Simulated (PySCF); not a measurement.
F$_{3}$Zr, doublet, at a GFN2-xTB geometry (such geometries of metal compounds can be far from the true shape) (the multiplicity is a formal guess) (core potentials on Zr); PySCF with M062X/def2-SVP, IEF-PCM(toluene).

Input for PySCF:
```python
from pyscf import gto, scf, dft, solvent

mol = gto.M(
    atom='''
Zr    0.000000    0.000000    0.000000
F     1.821412   -0.215123   -0.184716
F    -0.826538   -0.459211    1.582371
F    -0.994874    0.674334   -1.397655
''',
    basis='def2-svp',
    ecp={'Zr': 'def2-svp'},
    charge=0,
    spin=1,
    verbose=4,
)

mf = dft.UKS(mol)
mf.xc = 'm062x'
mf = mf.PCM()
mf.with_solvent.method = 'IEF-PCM'
mf.with_solvent.eps = 2.3741
mf.with_solvent.lebedev_order = 11
mf.kernel()
```

Output, abridged:

```
PySCF version 2.14.0

[INPUT] verbose = 4
[INPUT] num. atoms = 4
[INPUT] num. electrons = 39
[INPUT] charge = 0
[INPUT] spin (= nelec alpha-beta = 2S) = 1
[INPUT] symmetry False subgroup None
[INPUT] Mole.unit = angstrom
[INPUT] Symbol           X                Y                Z      unit          X                Y                Z       unit  Magmom
[INPUT]  1 Zr     0.000000000000   0.000000000000   0.000000000000 AA    0.000000000000   0.000000000000   0.000000000000 Bohr   0.0
[INPUT]  2 F      1.821412000000  -0.215123000000  -0.184716000000 AA    3.441969839996  -0.406523553095  -0.349062650825 Bohr   0.0
[INPUT]  3 F     -0.826538000000  -0.459211000000   1.582371000000 AA   -1.561930451546  -0.867783023388   2.990247817454 Bohr   0.0
[INPUT]  4 F     -0.994874000000   0.674334000000  -1.397655000000 AA   -1.880039388451   1.274306576482  -2.641185166629 Bohr   0.0

nuclear repulsion = 133.287181253367
number of shells = 29
number of NR pGTOs = 129
number of NR cGTOs = 73
basis = def2-svp
ecp = {'Zr': 'def2-svp'}

******** <class 'pyscf.solvent._attach_solvent.PCMUKS'> ********
method = PCMUKS
initial guess = minao
damping factor = 0
level_shift factor = 0
DIIS = <class 'pyscf.scf.diis.CDIIS'>
diis_start_cycle = 1
diis_space = 8
diis_damp = 0
SCF conv_tol = 1e-09
SCF conv_tol_grad = None
SCF max_cycles = 50
direct_scf = True
direct_scf_tol = 1e-13
number electrons alpha = 20  beta = 19
XC library pyscf.dft.libxc version 7.1.2
    S. Lehtola, C. Steigemann, M. J. T. Oliveira, and M. A. L. Marques,  SoftwareX 7, 1–5 (2018)
XC functionals = m062x
    Y. Zhao and D. G. Truhlar,  Theor. Chem. Acc. 120, 215 (2008)
    Y. Zhao and D. G. Truhlar,  Theor. Chem. Acc. 120, 215 (2008)
radial grids:
    Treutler-Ahlrichs [JCP 102, 346 (1995); DOI:10.1063/1.469408] (M4) radial grids

becke partition: Becke, JCP 88, 2547 (1988); DOI:10.1063/1.454033
pruning grids: <function nwchem_prune>
grids dens level: 3
symmetrized grids: False
atomic radii adjust function: <function treutler_atomic_radii_adjust>
small_rho_cutoff = 0
******** <class 'pyscf.solvent.pcm.PCM'> (In testing) ********

WARN: PCM is an experimental feature. It is still in testing.
Features and APIs may be changed in the future.

lebedev_order = 11 (50 grids per sphere)
eps = 2.3741
frozen = False
Set gradient conv threshold to 3.16228e-05
tot grids = 65176
PCM E_diel = -0.0354452058060792
Solvent Energy = -0.0354452058060792
init E= -339.985174018151

PCM E_diel = -0.00695717129417355
Solvent Energy = -0.00695717129417355
cycle= 1 E= -346.231340448203  delta_E= -6.25  |g|= 0.59  |ddm|= 2.68
PCM E_diel = -0.00359797766697849
Solvent Energy = -0.00359797766697849
cycle= 2 E= -346.234635295798  delta_E= -0.00329  |g|= 0.617  |ddm|= 0.851
PCM E_diel = -0.00671856845872989
Solvent Energy = -0.00671856845872989
cycle= 3 E= -346.348694499792  delta_E= -0.114  |g|= 0.0911  |ddm|= 0.368
PCM E_diel = -0.00564948361382863
Solvent Energy = -0.00564948361382863
cycle= 4 E= -346.352394181969  delta_E= -0.0037  |g|= 0.0109  |ddm|= 0.116
PCM E_diel = -0.00567522286042706
Solvent Energy = -0.00567522286042706
cycle= 5 E= -346.352482191075  delta_E= -8.8e-05  |g|= 0.00208  |ddm|= 0.0256
PCM E_diel = -0.00565323241502704
Solvent Energy = -0.00565323241502704
cycle= 6 E= -346.35248906088  delta_E= -6.87e-06  |g|= 0.000525  |ddm|= 0.00747
PCM E_diel = -0.00564556169498131
Solvent Energy = -0.00564556169498131
cycle= 7 E= -346.352489735875  delta_E= -6.75e-07  |g|= 0.000128  |ddm|= 0.00259
PCM E_diel = -0.00564433055286974
Solvent Energy = -0.00564433055286974
cycle= 8 E= -346.352489781412  delta_E= -4.55e-08  |g|= 8.96e-05  |ddm|= 0.000819
PCM E_diel = -0.00564419770887137
Solvent Energy = -0.00564419770887137
cycle= 9 E= -346.352489785229  delta_E= -3.82e-09  |g|= 1.86e-05  |ddm|= 0.00013
PCM E_diel = -0.00564415239536233
Solvent Energy = -0.00564415239536233
cycle= 10 E= -346.352489785736  delta_E= -5.07e-10  |g|= 4.6e-06  |ddm|= 8.41e-05
PCM E_diel = -0.0056441492521308
Solvent Energy = -0.0056441492521308
Extra cycle  E= -346.352489785831  delta_E= -9.53e-11  |g|= 3.2e-06  |ddm|= 2.5e-05
converged SCF energy = -346.352489785831  <S^2> = 0.75086928  2S+1 = 2.0008691
```
